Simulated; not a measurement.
Computed with an electronic-structure code on PBE0-D4/def2-TZVP structures; ΔE is electronic, products minus reactants. CBS: MP2 limit from def2 TZ/QZ plus the TZ coupled-cluster correction, frozen cores. This one scheme is used for every species. DFT in def2-TZVPP. Elements past krypton have def2 core potentials. For Se, Sn outer-core shells are correlated without core-valence functions, which leaves a few kJ/mol of doubt a bond. Scalar relativity is left out up to krypton. Each species was taken in one conformer, which may not be the lowest.

`[CH3][SnH]([F])[SeH]` + NH₃ → `[CH3][SnH]([NH2])[F]` + H₂Se  (ligand exchange at the Sn–Se bond)

| species | CAM-B3LYP-D4 energy (Eh) |
| --- | --- |
| `[CH3][SnH]([F])[SeH]` | -2757.00275 |
| NH₃ | -56.55787 |
| `[CH3][SnH]([NH2])[F]` | -410.65713 |
| H₂Se | -2402.87347 |

**Question.** Work out ΔE.

**Answer.** ΔE = (-410.65713) + (-2402.87347) − (-2757.00275) − (-56.55787) = 0.03002 Eh = +78.8 kJ/mol. CCSD(T)/CBS gives +85.3 kJ/mol.

Largest T1 diagnostic among the species: 0.013.

At CCSD(T), def2-SVP lies −5.1 kJ/mol from the extrapolated value and def2-TZVPP −7.1 kJ/mol. Leaving LDA and LC-ωPBE aside and taking each functional with its dispersion term where it has one, the values, not all of them listed here, spread over 11.2 kJ/mol, from CAM-B3LYP-D4 to HSE06-D4. LDA lies −4.6 kJ/mol from PBE without D4.

Wall times of runs on species here (3 to 10 atoms): LC-wPBE/def2-TZVPP single point (4 runs), 0.72 to 2 s each; PBE0-D4/def2-TZVP vibrational analysis (4 runs), 4.5 s to 1.8 min each. They ran on 2 to 4 threads of various AMD EPYC, Arm Neoverse and Intel Xeon processors. The hosts were shared, and the program was a development build.
